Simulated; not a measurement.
Reaction (redistribution): `CCO[SiH2]OC` + `CO[SiH2]N` → `CO[SiH2]OC` + `CCO[SiH2]N`

Program: an electronic-structure code. Geometries: PBE0-D4/def2-TZVP. ΔE: electronic, gas phase. CCSD(T)/CBS adds triple-zeta CCSD(T) − MP2 to the extrapolated MP2 energy (def2 sets, frozen cores). This one scheme is used for every species. Functionals use def2-TZVPP. B3LYP here is the variant with VWN-RPA as its local correlation; programs differ in this. One conformer a species, not always the lowest.

`CCO[SiH2]OC`:

Cartesian coordinates in Å:
```
C 2.231 0.521 1.512
C 1.410 0.032 0.346
O 0.187 0.745 0.298
Si -0.760 0.833 -1.033
O -1.435 -0.596 -1.456
C -2.391 -1.267 -0.667
H 1.686 0.382 2.448
H 3.172 -0.032 1.574
H 2.460 1.583 1.403
H 1.203 -1.040 0.448
H 1.963 0.168 -0.593
H 0.045 1.224 -2.216
H -1.813 1.814 -0.674
H -1.924 -1.746 0.199
H -2.863 -2.037 -1.280
H -3.170 -0.583 -0.308
```

`CO[SiH2]N`:

Z-matrix (Å, degrees):
```
C
O 1 1.406
H 1 1.096 2 111.5
H 1 1.097 2 111.6 3 121.4
H 1 1.092 2 108.5 3 -119.3
Si 2 1.645 1 122.7 3 -65.4
N 6 1.706 2 116.5 1 62.3
H 6 1.489 2 109.1 1 -56.3
H 6 1.479 2 103.1 1 -177.3
H 7 1.005 6 122.3 2 -93.4
H 7 1.006 6 123.2 2 68.6
```

`CO[SiH2]OC`:

Cartesian coordinates in Å:
```
C -0.468 1.587 -1.353
O 0.061 0.280 -1.366
Si 1.111 -0.280 -0.243
O 0.460 -0.411 1.252
C -0.562 -1.327 1.578
H 0.309 2.336 -1.164
H -0.914 1.788 -2.328
H -1.243 1.692 -0.586
H 1.516 -1.613 -0.750
H 2.239 0.666 -0.072
H -0.625 -1.399 2.665
H -0.354 -2.325 1.175
H -1.530 -0.992 1.193
```

`CCO[SiH2]N`:

```xyz
14

C    -2.349   -0.187   -0.176
C    -0.906    0.177   -0.427
O    -0.069   -0.649    0.355
Si    1.570   -0.647    0.218
N     2.370    0.809    0.609
H    -2.596   -0.056    0.880
H    -2.532   -1.229   -0.443
H    -3.012    0.447   -0.769
H    -0.732    1.231   -0.173
H    -0.666    0.055   -1.493
H     1.990   -1.711    1.155
H     1.939   -0.922   -1.198
H     2.416    1.175    1.545
H     2.575    1.509   -0.083
```

```
             level  ΔE (kJ/mol)  difference from CCSD(T)/CBS
            PBE-D4          0.4                          0.1
         r2SCAN-D4          0.4                          0.1
           PBE0-D4          0.4                          0.1
          B3LYP-D4          0.4                          0.1
           ωB97X-V          0.3                          0.0
           ωB97M-V          0.4                          0.1
            B2PLYP          0.2                         -0.1
               PBE          0.3                          0.0
            r2SCAN          0.3                          0.0
              PBE0          0.3                          0.0
             B3LYP          0.3                          0.0
     HF/def2-TZVPP          0.2                         -0.1
    MP2/def2-TZVPP          0.2                         -0.1
SCS-MP2/def2-TZVPP          0.1                         -0.2
   CCSD/def2-TZVPP          0.2                         -0.1
CCSD(T)/def2-TZVPP          0.2                         -0.1
     HF/def2-QZVPP          0.2                         -0.1
    MP2/def2-QZVPP          0.2                         -0.1
SCS-MP2/def2-QZVPP          0.2                         -0.1
      HF/CBS(def2)          0.2                         -0.1
     MP2/CBS(def2)          0.2                         -0.1
    CCSD/CBS(def2)          0.3                          0.0
       CCSD(T)/CBS          0.3                            0
```

Largest T1 diagnostic among the species: 0.011.

CCSD(T)/CBS has its own doubt, a few kJ/mol and more with outer-core shells, so smaller differences from it don't rank the levels.

Wall times of runs on species here (11 to 16 atoms): PBE-D4/def2-TZVPP single point (4 runs), 2.9 to 3.5 s each on 2 to 4 threads, plus one NVIDIA H100 GPU for one of the runs; r2SCAN-D4/def2-TZVPP single point (4 runs), 3.1 to 7 s each on 2 to 4 threads, plus one NVIDIA H100 GPU for one of the runs; B97M-V/def2-TZVPP single point (2 runs), 5.5 to 8.5 s each on 3 to 4 threads, plus one NVIDIA H100 GPU for one of the runs; CCSD(T)/def2-QZVPP single point, 20 s on one NVIDIA H100 GPU, with 2 threads; PBE0-D4/def2-TZVP relaxation (4 runs), 24 to 72 s each on 2 to 4 threads, plus one NVIDIA H100 GPU for 2 of the runs; PBE0-D4/def2-TZVP vibrational analysis (2 runs), 77 s to 3.4 min each on 3 to 4 threads, plus one NVIDIA H100 GPU for one of the runs. They ran on various AMD EPYC, Arm Neoverse and Intel Xeon processors (where recorded). Some hosts and some GPUs were shared, so the times are rough. The program was a development build.
